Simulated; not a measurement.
Input (PBE0/def2-TZVPD):

Input:
```yaml
crystal:
  periodic: [false, false, false]
  atoms:
    - {symbol: Au, position_ang: [-0.00000000, -0.00000000, -0.38970877]}
    - {symbol: O, position_ang: [0.00000000, 0.00000000, 2.67694241]}
    - {symbol: C, position_ang: [0.00000000, 0.00000000, 1.56190893]}
basis:
  gaussian:
    orbitals: def2-TZVPD
hamiltonian:
  xc: {name: PBE0}
total_charge: 1
magnetization: {spin_polarized: true, initial_magnetization: 2}
```

Output:

```
WARN dft: RAYON_NUM_THREADS=1 ignored (pool sized by the plan → 1); use --threads N
Functional definition: PBE0
integrals: 0.03 GiB planned
769 factors; their error is unknown
mean field: 0.47 GiB planned
mean field evaluation 1: about -6749.6441 eV, gradient 5.4e1 eV
mean field evaluation 2: about -6615.4771 eV, gradient 1.5e2 eV
mean field evaluation 4: about -6761.9747 eV, gradient 2.1e1 eV
mean field evaluation 8: about -6763.3906 eV, gradient 1.2e-1 eV
mean field evaluation 16: about -6763.4398 eV, gradient 1.8e-3 eV
mean field evaluation 32: about -6762.2222 eV, gradient 3.7e0 eV
mean field -6763.43984133 eV, -248.5518297448 hartree, gradient 6.6e-5 eV, S^2 2.004377; 4 other end points of the search recorded, 0 dependent functions left out
reference -6763.43987360 eV, -248.5518309305 hartree; 17, 15 occupied and 103, 105 virtual orbitals, 769 factors
Total energy: -6763.43987360 eV, -248.5518309305 hartree
```
